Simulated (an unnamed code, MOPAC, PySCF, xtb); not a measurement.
Dimer: CHN (SMILES C#N) (first 3 atoms) with GeH4 (SMILES [GeH4]); geometry from B3LYP-D3(BJ)/def2-TZVP.
(charge 0, multiplicity 1):
```xyz
8

C     -0.15556    -0.04077     0.51889
N     -0.30974     0.43186    -0.51399
H     -0.01173    -0.47753     1.48292
Ge     0.11915     0.00495     4.72599
H     -0.53213     1.23971     4.08741
H     -0.79599    -0.57265     5.81214
H      1.48405     0.37636     5.31792
H      0.32570    -1.06181     3.63214
```

```json
[
 {"level": "PM3", "interaction energy (kcal/mol)": "-0.85", "minus MP2/CBS(aug-cc-pVTZ, aug-cc-pVQZ) + ΔCCSD(T)/aug-cc-pVDZ": "-0.07", "cost": "-"},
 {"level": "PM7", "interaction energy (kcal/mol)": "-0.18", "minus MP2/CBS(aug-cc-pVTZ, aug-cc-pVQZ) + ΔCCSD(T)/aug-cc-pVDZ": "0.59", "cost": "-"},
 {"level": "GFN1-xTB", "interaction energy (kcal/mol)": "-1.68", "minus MP2/CBS(aug-cc-pVTZ, aug-cc-pVQZ) + ΔCCSD(T)/aug-cc-pVDZ": "-0.90", "cost": "-"},
 {"level": "HF/aug-cc-pVDZ", "interaction energy (kcal/mol)": "0.27", "minus MP2/CBS(aug-cc-pVTZ, aug-cc-pVQZ) + ΔCCSD(T)/aug-cc-pVDZ": "1.05", "cost": "-"},
 {"level": "revPBE-D3(BJ)/def2-TZVPPD", "interaction energy (kcal/mol)": "-1.06", "minus MP2/CBS(aug-cc-pVTZ, aug-cc-pVQZ) + ΔCCSD(T)/aug-cc-pVDZ": "-0.28", "cost": "×1"},
 {"level": "r2SCAN-D4/def2-TZVPPD", "interaction energy (kcal/mol)": "-0.52", "minus MP2/CBS(aug-cc-pVTZ, aug-cc-pVQZ) + ΔCCSD(T)/aug-cc-pVDZ": "0.26", "cost": "×2"},
 {"level": "CAM-B3LYP/def2-TZVPPD", "interaction energy (kcal/mol)": "-0.33", "minus MP2/CBS(aug-cc-pVTZ, aug-cc-pVQZ) + ΔCCSD(T)/aug-cc-pVDZ": "0.45", "cost": "×2"},
 {"level": "wB97X-V/def2-TZVPPD", "interaction energy (kcal/mol)": "-0.71", "minus MP2/CBS(aug-cc-pVTZ, aug-cc-pVQZ) + ΔCCSD(T)/aug-cc-pVDZ": "0.07", "cost": "×3"},
 {"level": "B2PLYP/def2-TZVPPD", "interaction energy (kcal/mol)": "-0.32", "minus MP2/CBS(aug-cc-pVTZ, aug-cc-pVQZ) + ΔCCSD(T)/aug-cc-pVDZ": "0.46", "cost": "×2"},
 {"level": "B2PLYP-D4/def2-TZVPPD", "interaction energy (kcal/mol)": "-0.68", "minus MP2/CBS(aug-cc-pVTZ, aug-cc-pVQZ) + ΔCCSD(T)/aug-cc-pVDZ": "0.10", "cost": "×2"},
 {"level": "MP2/6-31G*", "interaction energy (kcal/mol)": "-0.23", "minus MP2/CBS(aug-cc-pVTZ, aug-cc-pVQZ) + ΔCCSD(T)/aug-cc-pVDZ": "0.55", "cost": "-"},
 {"level": "MP2/aug-cc-pVDZ", "interaction energy (kcal/mol)": "-0.57", "minus MP2/CBS(aug-cc-pVTZ, aug-cc-pVQZ) + ΔCCSD(T)/aug-cc-pVDZ": "0.21", "cost": "-"},
 {"level": "CCSD(T)/aug-cc-pVDZ", "interaction energy (kcal/mol)": "-0.56", "minus MP2/CBS(aug-cc-pVTZ, aug-cc-pVQZ) + ΔCCSD(T)/aug-cc-pVDZ": "0.22", "cost": "×4"},
 {"level": "MP2/CBS(aug-cc-pVTZ, aug-cc-pVQZ) + ΔCCSD(T)/aug-cc-pVDZ", "interaction energy (kcal/mol)": "-0.78", "minus MP2/CBS(aug-cc-pVTZ, aug-cc-pVQZ) + ΔCCSD(T)/aug-cc-pVDZ": "0.00", "cost": "×9"}
]
```

 The comparison column counts from a level with limits of its own.

The rows run from -1.68 (GFN1-xTB) to 0.27 kcal/mol (HF/aug-cc-pVDZ). The dispersion term adds -0.36 in B2PLYP-D4. The 3 functionals in def2-TZVPPD without D3 or D4 span 0.39, from wB97X-V to B2PLYP.

Monomers are frozen at their geometry in the pair; levels with a basis set take the counterpoise correction.

Cores are frozen in the correlated methods. Filled d and f shells under p-block atoms count as core. CBS(a, b) extrapolates the correlation energy as X⁻³ and adds the Hartree–Fock energy of set b. Rows in 6-31G* carry no dispersion term and start afresh at each structure (6-31G* with six Cartesian d functions); the Pople sets are all-electron and without relativity. MP2/6-31G* freezes PySCF's default core, which leaves 3d correlated. The state reached by PM3, PM7 isn't checked; PM7 holds dispersion and hydrogen-bond terms.

Programs: unnamed code; MOPAC for PM3, PM7 (differences of heats of formation); PySCF for 6-31G* rows, the dispersion terms; xtb for the GFN methods. Values without a source in brackets are computed.

Costs are rough ratios of core time to PBE/def2-TZVPPD (about 10 s over the structures, on one shared machine); a dash marks a level with no comparable run of its own.
